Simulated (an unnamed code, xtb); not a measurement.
Isomers of C5H2BrN3 in order of energy

11 gas-phase structures of C5H2BrN3, from a drawn sample of its isomers (lower ones may exist). Each was relaxed with GFN2-xTB:

A. `N#Cc1cc(Br)cnn1`, a singlet
B. `N#Cc1nccnc1Br`, a singlet
C. `N#Cc1ccc(Br)nn1`, a singlet
D. `N#Cc1cncnc1Br`, a singlet
E. `N#Cc1ccnnc1Br`, a singlet
F. `N#Cc1nnccc1Br`, a singlet
G. `N#Cc1cnc(Br)nc1`, a singlet
H. `C#Cc1ncnc(Br)n1`, a singlet
I. `N#Cc1cncc(Br)n1`, a singlet
J. `N#Cc1cc(Br)ncn1`, a singlet
K. `N#Cc1nccc(Br)n1`, a singlet

Task: Which do you expect lowest at r2SCAN-D4/def2-SVP, and how would the others follow?

Result: Calculated order at r2SCAN-D4/def2-SVP: D (0.0), G (0.1), J (5.4), K (6.9), I (20.6), B (23.1), C (110.8), E (111.8), A (114.1), F (116.0), H (143.9) kJ/mol. Less than 1 kcal/mol parts D and G; J and K; I and B; C and E; E and A; A and F, so the order within those pairs means little.

Energies above the lowest of each column, in kJ/mol; the last columns are at PBE0-D3(BJ)/def2-SVP geometries and were run for some of them only (a dash: not run or not comparable):

| structure | GFN2-xTB | HF/STO-3G | r2SCAN-D4/def2-SVP | PBE0-D3(BJ)/def2-SVP | CCSD(T)/def2-SVP + ΔMP2/def2-TZVPP |
| --- | --- | --- | --- | --- | --- |
| D | 6.9 | 4.5 | 0.0 | 0.0 | 0.0 |
| G | 0.0 | 0.0 | 0.1 | 0.4 | 3.5 |
| J | 11.8 | 5.6 | 5.4 | 5.5 | 4.0 |
| K | 15.4 | 5.6 | 6.9 | 7.3 | 7.9 |
| I | 31.6 | 17.3 | 20.6 | 21.6 | 22.9 |
| B | 34.8 | 19.6 | 23.1 | 24.1 | – |
| C | 94.2 | 80.5 | 110.8 | – | – |
| E | 95.1 | 82.2 | 111.8 | – | – |
| A | 96.4 | 86.2 | 114.1 | – | – |
| F | 99.1 | 88.5 | 116.0 | – | – |
| H | 60.5 | 194.2 | 143.9 | – | – |

CCSD(T)/def2-SVP + ΔMP2/def2-TZVPP has D and G and J within 1 kcal/mol of each other at the bottom, and every level picks one of them. Frequencies (GFN2-xTB) were run for D, G, I, J, K alone. ΔMP2 is the change of the MP2 energy from the smaller to the larger basis.

Over these structures GFN2-xTB departs from r2SCAN-D4/def2-SVP by 18.7 kJ/mol on average once a common shift is removed. The r2SCAN-D4/def2-SVP energy: about 3.6 s on a shared host (unnamed code).

Hardware for the timed runs behind this: 2 threads of Intel Xeon at 2.7 GHz. The machines were shared, and the unnamed code was a development build.
